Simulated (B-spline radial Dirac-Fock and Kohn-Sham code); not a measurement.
# Form factor and incoherent scattering function of Db⁹⁸⁺

System: Db⁹⁸⁺ in the configuration [He] 2s2 2p3 (predicted ground configuration).

Calculated with a radial finite-basis atomic code, using relativistic Hartree-Fock (Dirac-Fock) wave functions, averaged over the configuration. f₀ is the Fourier transform of the spherical electron density, S the Waller-Hartree incoherent function, and s = sin θ/λ. The electron scattering factor follows from the Mott-Bethe formula f_e = 0.023934 Å⁻¹·(Z − f₀)/s².

| s (Å⁻¹) | f₀ | S | f_e (Å) |
| --- | --- | --- | --- |
| 0 | 7.000 | 0.000 | – |
| 0.05 | 7.000 | 0.000 | 938.215 |
| 0.1 | 6.999 | 0.001 | 234.555 |
| 0.15 | 6.998 | 0.003 | 104.248 |
| 0.2 | 6.996 | 0.005 | 58.640 |
| 0.25 | 6.994 | 0.008 | 37.531 |
| 0.3 | 6.992 | 0.011 | 26.064 |
| 0.35 | 6.989 | 0.015 | 19.149 |
| 0.4 | 6.986 | 0.020 | 14.662 |
| 0.45 | 6.982 | 0.025 | 11.585 |
| 0.5 | 6.978 | 0.030 | 9.384 |
| 0.6 | 6.968 | 0.044 | 6.517 |
| 0.7 | 6.957 | 0.059 | 4.789 |
| 0.8 | 6.944 | 0.077 | 3.667 |
| 0.9 | 6.929 | 0.098 | 2.898 |
| 1 | 6.912 | 0.120 | 2.348 |
| 1.1 | 6.894 | 0.145 | 1.941 |
| 1.2 | 6.874 | 0.172 | 1.631 |
| 1.4 | 6.830 | 0.233 | 1.199 |
| 1.6 | 6.779 | 0.302 | 0.918 |
| 1.8 | 6.723 | 0.378 | 0.726 |
| 2 | 6.660 | 0.462 | 0.588 |
| 2.5 | 6.480 | 0.701 | 0.377 |
| 3 | 6.270 | 0.973 | 0.263 |
| 3.5 | 6.036 | 1.270 | 0.193 |
| 4 | 5.783 | 1.583 | 0.148 |
| 5 | 5.243 | 2.223 | 0.096 |
| 6 | 4.691 | 2.837 | 0.067 |

f₀ starts at the number of electrons, 7. The sum of ⟨r²⟩ over the electrons is 0.01199 bohr². For an ion f_e diverges as s goes to zero, because of the net charge.
